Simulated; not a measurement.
Reaction (isomerisation): `CO[SiH2]CS` → `CSC(O)[SiH3]`

Calculated with an electronic-structure code (gas phase, PBE0-D4/def2-TZVP geometries, no zero-point term in ΔE). CCSD(T)/CBS is the MP2 limit (def2-TZVPP, def2-QZVPP) plus CCSD(T) − MP2 in def2-TZVPP, frozen cores. One conformer a species, not always the lowest.

`CO[SiH2]CS`:

Z-matrix (Å, degrees):
```
C
O 1 1.408
H 1 1.096 2 111.4
H 1 1.096 2 111.5 3 -121.5
H 1 1.091 2 108.3 3 119.2
Si 2 1.645 1 123.3 3 63.8
C 6 1.864 2 106.0 1 174.5
H 6 1.493 2 110.0 1 -65.6
H 6 1.489 2 110.5 1 54.5
S 7 1.813 6 111.4 2 -56.1
H 7 1.093 6 108.8 2 -172.6
H 7 1.092 6 112.0 2 68.8
H 10 1.343 7 96.7 6 45.6
```

`CSC(O)[SiH3]`:

```xyz
13

C    -0.599    1.169   -1.986
S     0.714    0.277   -1.136
C    -0.099   -0.118    0.400
O    -0.267    1.061    1.180
Si    0.957   -1.430    1.288
H    -0.909    2.032   -1.397
H    -1.451    0.517   -2.184
H    -0.187    1.513   -2.935
H    -1.078   -0.554    0.151
H    -0.724    0.821    1.993
H     0.469   -1.498    2.694
H     2.386   -1.031    1.284
H     0.787   -2.759    0.649
```

```json
{"species": "`CO[SiH2]CS`", "CCSD(T)/CBS(def2) energy (Eh)": "-842.97795"}
{"species": "`CSC(O)[SiH3]`", "CCSD(T)/CBS(def2) energy (Eh)": "-842.92382"}
```

Work out ΔE.

ΔE = (-842.92382) − (-842.97795) = 0.05413 Eh = +142.1 kJ/mol.

Largest T1 diagnostic among the species: 0.012.

In def2-TZVPP, CCSD(T) changes the Hartree–Fock value by −21.8 kJ/mol (the triples alone add −4.8 kJ/mol) and MP2 changes it by −20.8 kJ/mol. From PBE to PBE0 (25 % exact exchange), in def2-TZVPP and without D4, ΔE moves by +9.1 kJ/mol.

Wall times of runs on species here (13 atoms): PBE0-D4/def2-TZVPP single point (2 runs), 3.2 to 3.9 s each; MP2/def2-QZVPP single point (2 runs), 25 to 30 s each; PBE0-D4/def2-TZVP relaxation (2 runs), 29 to 36 s each; PBE0-D4/def2-TZVP vibrational analysis, 3.5 min; CCSD(T)/def2-TZVPP single point (2 runs), 3.7 to 4 min each. They ran on 4 threads of Arm Neoverse V2 (where recorded). Some hosts were shared, and the program was a development build.
